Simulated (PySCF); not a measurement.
Spectrum to structure. Theory: PySCF, TDDFT B3LYP/def2-SVPD, vertical, gas phase, core orbitals frozen in the response. Geometries: PBE0-D3(BJ)/def2-SVP, one conformer each. Atoms past krypton carry core potentials; spin–orbit coupling is left out.

```
state  λ (nm)       f
   S1   293.6  0.0031
   S2   260.1  0.0004
   S3   244.2   0.066
   S4   212.2   0.816
   S5   207.6  0.0033
   S6   204.0   0.036
   S7   201.2   0.403
   S8   194.4  0.0050
   S9   190.1   0.027
  S10   189.7  0.0027
```

Triplets computed (Tamm–Dancoff): 3.11, 3.71, 3.97, 4.45 eV.

Problem. Which candidate is it?
A. `C[CH2][In](<-[PH3])([CH2]C)[CH2]C`
B. `CC1=CCCP1C1CC1`
C. `CCC(C)=C=PC1CC1`

Solution. C. Its S1, at 4.22 eV, is the lowest among the candidates; the nearest of the others has S1 at 4.84 eV. S1 is HOMO-1→LUMO (96%). Löwdin shares by element: HOMO carbon 49% or more, phosphorus 32% (atoms not listed hold the other 19%); LUMO carbon 43% or more, phosphorus 40% (atoms not listed hold the other 17%). At the same level the other candidates give, for their lowest levels:
- `C[CH2][In](<-[PH3])([CH2]C)[CH2]C`: 256 nm (f 0.001); 255 nm (f 0.001); 251 nm (f 0.017); 250 nm (f 0.008); 249 nm (f 0.019); T1 4.65 eV; HOMO -5.97, LUMO -0.41 eV
- `CC1=CCCP1C1CC1`: 239 nm (f 0.078); 216 nm (f 0.005); 213 nm (f 0.017); 200 nm (f 0.040); 197 nm (f 0.072); T1 4.00 eV; HOMO -6.05, LUMO -0.06 eV

Shape of the structure used: `[CH3:1][CH2:2][C:3]([CH3:4])=[C:5]=[P:6][CH:7]1[CH2:8][CH2:9]1`: C1–C2–C3–C4 -74°, C5–P6–C7–C8 -151°.

Time and hardware: 3 timed runs behind this (TDDFT B3LYP/def2-SVPD; inputs of 22 to 26 atoms) needed 2.9 to 6.5 min of wall time each, on one thread of Arm Neoverse V1 or Arm Neoverse V2. The hosts were shared with other jobs.
